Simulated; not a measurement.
Reactions of GeH10Si3, SMILES `[SiH3][SiH2][GeH2][SiH3]`.

Program: an electronic-structure code. Geometries: PBE0-D4/def2-TZVP. ΔE: electronic, gas phase. CBS: MP2 limit from def2 TZ/QZ plus the TZ coupled-cluster correction, frozen cores. This one scheme is used for every species, atoms too. For atomizations the MP2-based limit and the directly extrapolated one differ by several kJ/mol either way, and by 10 to 25 for some Ge, Se and Sn compounds, so smaller differences from it don't rank the levels. No spin–orbit coupling; open shells (•) take unrestricted orbitals. Spin–orbit coupling would lower the free atoms: a little for Si; clearly for Ge. For Ge outer-core shells are correlated without core-valence functions, so the limit isn't a true one: a few kJ/mol of doubt a bond, and 10 to 20 or more in all where bonds break to atoms. Scalar relativity is left out up to krypton. Each species was taken in one conformer, which may not be the lowest.

Task: Order these by ΔE at CCSD(T)/CBS, lowest first. (An estimate is asked.)
A. `[SiH3][SiH2][GeH2][SiH3]` + HCl → `[SiH3][GeH2][SiH2]Cl` + SiH₄
B. `[SiH3][SiH2][GeH2][SiH3]` + CH₃SH → `CS[SiH3]` + `[SiH3][GeH2][SiH3]`
C. `[SiH3][SiH2][GeH2][SiH3]` + H–F → `[F][GeH2][SiH3]` + `[SiH3][SiH3]`
D. `[SiH3][SiH2][GeH2][SiH3]` + `[GeH3][GeH3]` → `[SiH3][GeH2][SiH2][GeH2][GeH3]` + SiH₄
E. `[SiH3][SiH2][GeH2][SiH3]` + H₂ → `[SiH3][SiH2][GeH3]` + SiH₄
F. `[SiH3][SiH2][GeH2][SiH3]` + `OB(F)O[SiH3]` → `O[B](F)[GeH2][SiH3]` + `[SiH3]O[SiH2][SiH3]`
G. `[SiH3][SiH2][GeH2][SiH3]` → Ge• + 10 H• + 3 Si•
H. `[SiH3][SiH2][GeH2][SiH3]` + `N=C(N)O` → `N=C(N)O[SiH3]` + `[SiH3][GeH2][SiH3]`

Result: A (-19.8 kcal/mol), H (-17.1 kcal/mol), B (-11.0 kcal/mol), D (-6.3 kcal/mol), C (-3.0 kcal/mol), E (+1.1 kcal/mol), F (+16.4 kcal/mol), G (+943.6 kcal/mol).

Largest T1 diagnostic: 0.013, for `N=C(N)O[SiH3]`.

Wall-clock times of runs on species here (2 to 17 atoms): PBE0-D4/def2-TZVP relaxation (19 runs), 0.15 s to 12 min each on 2 to 4 threads, plus one NVIDIA H100 GPU for one of the runs; PBE0-D4/def2-TZVP vibrational analysis (17 runs), 0.15 s to 5 min each on 2 to 4 threads. They ran on various AMD EPYC, Arm Neoverse and Intel Xeon processors (where recorded). Some hosts and some GPUs were shared with other jobs. The program was a development build.
